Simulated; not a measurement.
Consider the ligand exchange at the In–N bond: `CC(C)[NH][In]([Cl])[Cl]` + NH₃ → `[NH2][In]([Cl])[Cl]` + `CC(C)N`.

Computed with an electronic-structure code on PBE0-D4/def2-TZVP structures; ΔE is electronic, products minus reactants. CBS: MP2 limit from def2 TZ/QZ plus the TZ coupled-cluster correction, frozen cores. This one scheme is used for every species. DFT in def2-TZVPP. Elements past krypton have def2 core potentials. For In outer-core shells are correlated without core-valence functions, which leaves a few kJ/mol of doubt a bond. Each species was taken in one conformer, which may not be the lowest.

(1) Is it downhill or uphill in electronic energy at CCSD(T)/CBS, and by how much? (Best estimate.)

(2) What do these levels give: revPBE-D4, r2SCAN-D4, ωB97X-V, ωB97M-V, B2PLYP, revPBE, r2SCAN, LC-ωPBE, HF/def2-SVP, MP2/def2-SVP, MP2/def2-TZVPP, HF/def2-QZVPP? (Best estimate.)

(3) What do rigid-rotor, harmonic-oscillator terms from PBE0-D4/def2-TZVP frequencies (298.15 K, 1 bar) make of the CCSD(T)/CBS value? (Estimate.)

Largest T1 diagnostic among the species: 0.013.

Answers

(1) The program gave: Uphill: ΔE = +1.8 kcal/mol.

(2) The calculation gave: revPBE-D4 1.5, r2SCAN-D4 0.8, ωB97X-V 0.2, ωB97M-V 0.4, B2PLYP -0.2, revPBE -1.4, r2SCAN 0.2, LC-ωPBE -1.4, HF/def2-SVP -1.9, MP2/def2-SVP 2.2, MP2/def2-TZVPP 2.2, HF/def2-QZVPP -3.5 kcal/mol.

(3) The calculation gave: ΔZPE = +1.0 kcal/mol, ΔH = +2.0 kcal/mol, ΔS = 12 J/(mol·K), ΔG = +1.1 kcal/mol. Modes under 50 cm⁻¹ make the entropy rough.

In def2-TZVPP, CCSD(T) changes the Hartree–Fock value by +5.1 kcal/mol (the triples alone add +0.9 kcal/mol) and MP2 changes it by +5.7 kcal/mol. Leaving LDA and LC-ωPBE aside and taking each functional with its dispersion term where it has one, the values, not all of them listed here, spread over 2.1 kcal/mol, from B2PLYP to BLYP-D4. LDA lies +1.7 kcal/mol from PBE without D4.

Wall times of runs on species here (4 to 15 atoms): LC-wPBE/def2-TZVPP single point (3 runs), 0.75 to 12 s each on 2 to 4 threads, plus one NVIDIA H100 GPU for one of the runs; CCSD(T)/def2-SVP single point (4 runs), 0.51 to 13 s each on 2 to 4 threads, plus one NVIDIA H100 GPU for one of the runs; CCSD(T)/def2-QZVPP single point, 10 s on 2 threads; PBE0-D4/def2-TZVP vibrational analysis (4 runs), 7.5 s to 3.3 min each on 2 to 4 threads, plus one NVIDIA H100 GPU for one of the runs. They ran on AMD EPYC 7R13 or Arm Neoverse V2 (where recorded). Some hosts and some GPUs were shared, and the program was a development build.
